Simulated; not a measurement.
Consider the substitution at a C–C bond: `C=CCCCCCCCC` + H₂S → `CCCCS` + `C=CCCCC`.

Computed with an electronic-structure code on PBE0-D4/def2-TZVP structures; ΔE is electronic, products minus reactants. CCSD(T)/CBS adds triple-zeta CCSD(T) − MP2 to the extrapolated MP2 energy (def2 sets, frozen cores). This one scheme is used for every species. DFT in def2-TZVPP. One conformer a species, not always the lowest.

```json
{"level": "ωB97X-V", "ΔE (kJ/mol)": "-5.8"}
{"level": "CCSD/def2-TZVPP", "ΔE (kJ/mol)": "-4.6"}
{"level": "MP2/def2-QZVPP", "ΔE (kJ/mol)": "-6.0"}
{"level": "SCS-MP2/def2-QZVPP", "ΔE (kJ/mol)": "-9.7"}
```

(1) What does CCSD(T)/CBS give? (Estimate.)

Largest T1 diagnostic among the species: 0.009.

Answers

(1) Computed: -5.8 kJ/mol. The listed levels differ from it by 0.0, 1.2, -0.2, -3.9 kJ/mol.

The D4 term adds +14.4 kJ/mol with B3LYP and +9.9 kJ/mol with PBE0; it sums over pairs of atoms, weighted by their polarisabilities, and B3LYP, whose exchange is more repulsive, gets the larger term. In def2-TZVPP, CCSD(T) changes the Hartree–Fock value by +22.5 kJ/mol (the triples alone add +1.8 kJ/mol) and MP2 changes it by +21.0 kJ/mol.

B3LYP here is the variant with VWN-RPA as its local correlation; programs differ in this.

CCSD(T)/CBS has its own doubt, a few kJ/mol and more with outer-core shells, so smaller differences from it don't rank the levels.

Wall-clock times of runs on species here (3 to 30 atoms): PBE0-D4/def2-TZVPP single point (4 runs), 0.25 to 12 s each on 2 to 4 threads, plus one NVIDIA H100 GPU for 2 of the runs; CCSD(T)/def2-TZVPP single point (4 runs), 0.3 s to 18 min each on 2 to 4 threads, plus one NVIDIA H100 GPU for 2 of the runs. They ran on AMD EPYC 7R13 or Arm Neoverse V1 (where recorded). Some hosts and some GPUs were shared, and the program was a development build.
